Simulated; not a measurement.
Kinetic energies: the exact non-interacting value of the Kohn-Sham orbitals and orbital-free approximations, as 100 (|E| - |E exact|)/|E exact|, negative where the magnitude is too small. Species: No [Rn] 5f14 7s2; Ra2+ [Rn]; Bh [Rn] 5f14 6d5 7s2; Ac+ [Rn] 7s2. Method: non-relativistic Kohn-Sham, r2SCAN, spin-polarised, spherical densities, point nucleus; meta-GGA in the generalised Kohn-Sham scheme; computed with a radial shooting solver on a logarithmic mesh with Libxc functionals. Every spin shell is full or empty, so the densities are truly spherical. Functionals are evaluated on that one density, not self-consistently.

| functional | No | Ra2+ | Bh | Ac+ |
|---|---|---|---|---|
| exact (hartree) | 32789.1 | 23093.5 | 36733.7 | 23721.5 |
| Thomas-Fermi | -4.25 | -4.46 | -4.18 | -4.44 |
| von Weizsacker | -67.38 | -65.71 | -67.90 | -65.83 |
| TF + vW/5 | +2.27 | +2.40 | +2.24 | +2.39 |
| Perdew 92 | -0.62 | -0.64 | -0.61 | -0.64 |
| Pearson | -0.75 | -0.79 | -0.74 | -0.79 |
| PG1 | +11.31 | +11.98 | +11.11 | +11.93 |
| DePristo-Kress | -0.19 | -0.18 | -0.19 | -0.18 |
| Ernzerhof | -0.44 | -0.45 | -0.44 | -0.45 |

Cost: 4 timed runs behind this took 0.25 to 0.36 s of wall time each, on one thread (processor not recorded).
